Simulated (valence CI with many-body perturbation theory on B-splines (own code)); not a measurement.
## Hs76+: electric-dipole lines

Computed by configuration interaction combined with many-body perturbation theory (CI+MBPT): four valence electrons over a frozen Dirac-Fock core [Ar] 3d10, radial functions for each j: 11 s, 11 p, 10 d, 8 f, 5 g, 2 h, with the one-electron correlation potential Σ1 (screened to all orders), the two-electron term Σ2, the three-electron term Σ3, Breit, model QED; selected single and double excitations, second order for the rest, scaled by the run's own slope (own B-spline code, finite nucleus).

No measured spectrum was set against this ion. As an estimate, large intervals hold to a few tenths of a per cent, small ones and those within an open d or f shell to about a per cent. Among the levels kept, up to 580 cm⁻¹ of a level comes from second order outside the variational space, and about a tenth of that is noise between levels of different J, which matters for small intervals.

Lines 201 to 250 of 567 in falling wavelength, among levels below 193.80 Ry, chosen from the strongest by gf and those to the six lowest levels. Wavelengths and rates use the calculated energies. Electric multipoles are in the length gauge, E1 and E2 with the static RPA response of the core. Weak lines are less certain than strong ones. Lines between different terms over intervals too small for the method are left out, as are lines whose strength nearly cancels. Where a level lies close to another of its J and parity, the split of strength between their lines is uncertain. The highest levels of a list are the least certain.

Levels are named by their leading jj configuration (3d3/2^4 stands for four electrons in 3d with j = 3/2), which in mixed levels can hold well under half, so a name can repeat and another be missing. Letters in brackets count levels of one name in rising energy.

```
λ vac (nm)                           Upper                           Lower   A (s⁻¹)  S (a.u.) with core polarisation  S without
     2.873  (4s 4p1/2 4d3/2 4d5/2) J=3 [a]  (4s 4p1/2 4p3/2 4d3/2) J=2 [a]  4.29e+11                         3.51e-02   3.65e-02
     2.872  (4s 4p1/2 4d3/2 4d5/2) J=4 [b]      (4s 4p1/2 4p3/2 4d3/2) J=4  2.68e+11                         2.82e-02   2.93e-02
     2.871      (4s 4p1/2 4d5/2^2) J=1 [b]  (4s 4p1/2 4p3/2 4d5/2) J=2 [c]  1.89e+12                         6.61e-02   6.87e-02
     2.870          (4s^2 4p1/2 4d5/2) J=2          (4s^2 4p1/2 4p3/2) J=2  2.41e+11                         1.41e-02   1.46e-02
     2.869  (4s 4p1/2 4p3/2 4d5/2) J=3 [b]          (4s 4p1/2 4p3/2^2) J=3  1.14e+12                         9.30e-02   9.66e-02
     2.866  (4s 4p1/2 4p3/2 4d5/2) J=2 [a]      (4s 4p1/2 4p3/2^2) J=2 [a]  1.19e+12                         6.93e-02   7.21e-02
     2.864  (4s 4p1/2 4p3/2 4d5/2) J=1 [c]      (4s 4p1/2 4p3/2^2) J=1 [b]  3.77e+11                         1.31e-02   1.37e-02
     2.864  (4s 4p1/2 4p3/2 4f5/2) J=2 [d]  (4s 4p1/2 4p3/2 4d3/2) J=1 [d]  1.60e+12                         9.26e-02   9.62e-02
     2.861      (4s 4p1/2 4p3/2 4d5/2) J=0      (4s 4p1/2 4p3/2^2) J=1 [b]  1.75e+12                         2.02e-02   2.10e-02
     2.861       (4p1/2^2 4p3/2 4d5/2) J=1           (4p1/2^2 4p3/2^2) J=0  1.54e+12                         5.34e-02   5.55e-02
     2.861  (4s 4p1/2 4p3/2 4f5/2) J=1 [c]  (4s 4p1/2 4p3/2 4d3/2) J=0 [b]  1.08e+12                         3.74e-02   3.89e-02
     2.859      (4s 4p1/2 4d5/2^2) J=1 [b]      (4s 4p1/2 4p3/2 4d5/2) J=0  3.85e+11                         1.33e-02   1.38e-02
     2.858      (4s 4p1/2 4d5/2^2) J=2 [b]  (4s 4p1/2 4p3/2 4d5/2) J=1 [b]  5.86e+11                         3.37e-02   3.50e-02
     2.857          (4s^2 4d3/2 4d5/2) J=2          (4s^2 4p3/2 4d3/2) J=2  1.04e+12                         5.98e-02   6.22e-02
     2.857  (4s 4p1/2 4d3/2 4d5/2) J=1 [b]  (4s 4p1/2 4p3/2 4d3/2) J=2 [b]  4.92e+11                         1.70e-02   1.77e-02
     2.856      (4s 4p1/2 4d5/2^2) J=1 [b]  (4s 4p1/2 4p3/2 4d5/2) J=1 [c]  8.48e+11                         2.93e-02   3.04e-02
     2.855          (4s^2 4p1/2 4d5/2) J=3          (4s^2 4p1/2 4p3/2) J=2  1.69e+12                         1.36e-01   1.41e-01
     2.853          (4s^2 4d3/2 4f5/2) J=2              (4s^2 4d3/2^2) J=2  7.25e+11                         4.15e-02   4.31e-02
     2.850  (4s 4p1/2 4p3/2 4d5/2) J=2 [c]      (4s 4p1/2 4p3/2^2) J=1 [b]  3.26e+11                         1.86e-02   1.93e-02
     2.850      (4s 4p1/2 4d5/2^2) J=4 [b]  (4s 4p1/2 4p3/2 4d5/2) J=4 [c]  7.69e+11                         7.91e-02   8.22e-02
     2.848  (4s 4p1/2 4d3/2 4d5/2) J=2 [a]  (4s 4p1/2 4p3/2 4d3/2) J=2 [a]  8.68e+11                         4.95e-02   5.14e-02
     2.843      (4s 4p1/2 4d5/2^2) J=3 [a]  (4s 4p1/2 4p3/2 4d5/2) J=2 [b]  4.47e+11                         3.55e-02   3.69e-02
     2.841          (4s 4p1/2^2 4d5/2) J=3          (4s 4p1/2^2 4p3/2) J=2  1.60e+12                         1.27e-01   1.32e-01
     2.841  (4s 4p1/2 4d3/2 4d5/2) J=2 [a]  (4s 4p1/2 4p3/2 4d3/2) J=1 [a]  5.01e+11                         2.84e-02   2.95e-02
     2.841  (4s 4p1/2 4p3/2 4d5/2) J=4 [b]          (4s 4p1/2 4p3/2^2) J=3  9.94e+11                         1.01e-01   1.05e-01
     2.840  (4s 4p1/2 4p3/2 4f7/2) J=3 [a]  (4s 4p1/2 4p3/2 4d3/2) J=2 [d]  1.63e+11                         1.29e-02   1.34e-02
     2.839  (4s 4p1/2 4p3/2 4d5/2) J=1 [c]      (4s 4p1/2 4p3/2^2) J=1 [a]  1.61e+12                         5.46e-02   5.68e-02
     2.836      (4s 4p1/2 4d5/2^2) J=2 [a]  (4s 4p1/2 4p3/2 4d5/2) J=3 [a]  4.16e+11                         2.34e-02   2.43e-02
     2.835  (4s 4p1/2 4p3/2 4f5/2) J=1 [b]  (4s 4p1/2 4p3/2 4d3/2) J=1 [c]  6.70e+11                         2.26e-02   2.35e-02
     2.832  (4s 4p1/2 4p3/2 4d5/2) J=2 [c]      (4s 4p1/2 4p3/2^2) J=2 [b]  3.54e+11                         1.99e-02   2.06e-02
     2.832              (4s^2 4d5/2^2) J=0          (4s^2 4p3/2 4d5/2) J=1  4.05e+12                         4.54e-02   4.72e-02
     2.831  (4s 4p1/2 4d3/2 4d5/2) J=3 [c]  (4s 4p1/2 4p3/2 4d3/2) J=2 [c]  2.54e+11                         1.99e-02   2.06e-02
     2.831          (4s^2 4d3/2 4f7/2) J=3  (4s 4p1/2 4p3/2 4d5/2) J=3 [c]  1.84e+11                         1.44e-02   1.50e-02
     2.831  (4s 4p1/2 4d3/2 4d5/2) J=2 [c]  (4s 4p1/2 4p3/2 4d3/2) J=1 [c]  8.04e+11                         4.50e-02   4.67e-02
     2.830      (4s 4p1/2 4d5/2^2) J=3 [a]  (4s 4p1/2 4p3/2 4d5/2) J=4 [b]  1.90e+11                         1.49e-02   1.55e-02
     2.828  (4s 4p1/2 4p3/2 4d5/2) J=2 [b]          (4s 4p1/2 4p3/2^2) J=3  3.57e+11                         1.99e-02   2.07e-02
     2.828          (4s^2 4d3/2 4d5/2) J=1          (4s^2 4p3/2 4d3/2) J=1  1.18e+12                         3.96e-02   4.12e-02
     2.828  (4s 4p1/2 4p3/2 4f5/2) J=1 [b]  (4s 4p1/2 4p3/2 4d3/2) J=2 [c]  4.51e+11                         1.51e-02   1.57e-02
     2.828          (4s^2 4p3/2 4d5/2) J=1              (4s^2 4p3/2^2) J=0  1.98e+12                         6.63e-02   6.89e-02
     2.827          (4s^2 4d3/2 4d5/2) J=1          (4s^2 4p3/2 4d3/2) J=0  6.28e+11                         2.10e-02   2.18e-02
     2.826          (4s^2 4p1/2 4d5/2) J=2          (4s^2 4p1/2 4p3/2) J=1  1.81e+12                         1.01e-01   1.05e-01
     2.824  (4s 4p1/2 4p3/2 4d5/2) J=2 [c]      (4s 4p1/2 4p3/2^2) J=1 [a]  1.13e+12                         6.26e-02   6.51e-02
     2.821  (4s 4p1/2 4p3/2 4d5/2) J=3 [d]      (4s 4p1/2 4p3/2^2) J=2 [b]  2.75e+12                         2.13e-01   2.22e-01
     2.820          (4s^2 4d3/2 4f5/2) J=1              (4s^2 4d3/2^2) J=0  1.14e+12                         3.78e-02   3.93e-02
     2.820  (4s 4p1/2 4d3/2 4d5/2) J=1 [a]  (4s 4p1/2 4p3/2 4d3/2) J=0 [a]  7.80e+11                         2.59e-02   2.69e-02
     2.820  (4s 4p1/2 4p3/2 4d5/2) J=2 [d]      (4s 4p1/2 4p3/2^2) J=1 [b]  2.09e+12                         1.15e-01   1.20e-01
     2.819  (4s 4p1/2 4p3/2 4f5/2) J=3 [c]  (4s 4p1/2 4p3/2 4d3/2) J=2 [c]  1.30e+12                         1.00e-01   1.04e-01
     2.816  (4s 4p1/2 4d3/2 4d5/2) J=1 [a]  (4s 4p1/2 4p3/2 4d3/2) J=1 [a]  9.76e+11                         3.23e-02   3.35e-02
     2.816       (4p1/2^2 4p3/2 4d5/2) J=3           (4p1/2^2 4p3/2^2) J=2  2.73e+12                         2.11e-01   2.19e-01
     2.812  (4s 4p1/2 4p3/2 4d5/2) J=1 [b]          (4s 4p1/2 4p3/2^2) J=0  1.10e+12                         3.62e-02   3.76e-02
```

Time and hardware: the run behind this took 2.1 min of wall time on one thread of Intel Xeon Platinum 8488C (Sapphire Rapids). The host was shared with other jobs, which can slow a run.
